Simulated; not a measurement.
Results of a calculation; reference values are marked as such.
Md50+, configuration [Kr] 4d10 4f5.

Code: a radial shooting solver on a logarithmic mesh with Libxc functionals. Model: scalar-relativistic Kohn-Sham, r2SCAN, spin-polarised, spherical densities, finite nucleus; open shells are filled with parallel spins first (spin-orbit coupling, left out, can overturn this in heavy ions); meta-GGA in the generalised Kohn-Sham scheme; Fermi nuclear charge, rms radius 5.89 fm (estimated from 0.836 A^(1/3) + 0.57 fm).

Energy parts (hartree):
| part | energy |
|---|---|
| total | -33954.3961 |
| kinetic | 42075.6207 |
| electron-nucleus | -83187.4808 |
| Hartree | 7621.3649 |
| exchange-correlation | -463.9008 |

Orbitals (lengths in bohr, moments of r in powers of bohr; r(max) is where P^2 peaks):
| orbital | occ. | eigenvalue (hartree) | r(max) |
|---|---|---|---|
| 1s down | 1 | -5464.767 | 0.006773 |
| 1s up | 1 | -5464.766 | 0.006773 |
| 2s up | 1 | -1130.764 | 0.04152 |
| 2s down | 1 | -1130.757 | 0.04152 |
| 2p up | 3 | -921.6028 | 0.03659 |
| 2p down | 3 | -921.5917 | 0.03658 |
| 3s up | 1 | -356.4963 | 0.1182 |
| 3s down | 1 | -356.0317 | 0.1181 |
| 3p up | 3 | -299.2491 | 0.1233 |
| 3p down | 3 | -298.7361 | 0.1232 |
| 3d up | 5 | -256.9585 | 0.1013 |
| 3d down | 5 | -256.5605 | 0.1012 |
| 4s up | 1 | -150.9402 | 0.2567 |
| 4s down | 1 | -150.3116 | 0.2569 |
| 4p up | 3 | -131.0666 | 0.2760 |
| 4p down | 3 | -130.5085 | 0.2762 |
| 4d up | 5 | -114.3995 | 0.2743 |
| 4d down | 5 | -113.8251 | 0.2747 |
| 4f up | 5 | -99.23075 | 0.2274 |
| 4f down | 0 | -98.50810 | 0.2279 |
| 5s up | 0 | -81.21270 | 0.4769 |
| 5s down | 0 | -80.86294 | 0.4777 |
| 5p up | 0 | -72.83179 | 0.5151 |
| 5p down | 0 | -72.50347 | 0.5163 |

The highest occupied level is 4f up at -2700.2 eV. Summed over all electrons, <r^2> = 2.396 bohr^2, which gives a Langevin (diamagnetic) susceptibility term of -1.9 x 10^-6 cm^3/mol. The density falls to 0.001 e/bohr^3 at r = 0.85 bohr. For comparison, the ionisation energy in NIST's Atomic Spectra Database is 2680 eV (theoretical). In exact Kohn-Sham theory the highest level is minus the ionisation energy, but local and semilocal functionals leave it too shallow, through self-interaction and a potential that decays too fast; potentials with the right tail come closer. Spin moment in Bohr magnetons: 5. The spin density at the nucleus is -151.4 e/bohr^3 (1s 0.3, 2s -37.0, 3s -606.1, 4s 491.4). The electron density at the nucleus is 1.493e+07 e/bohr^3 (large components only).

Run time: the run behind this took 0.2 s on one thread (processor not recorded).
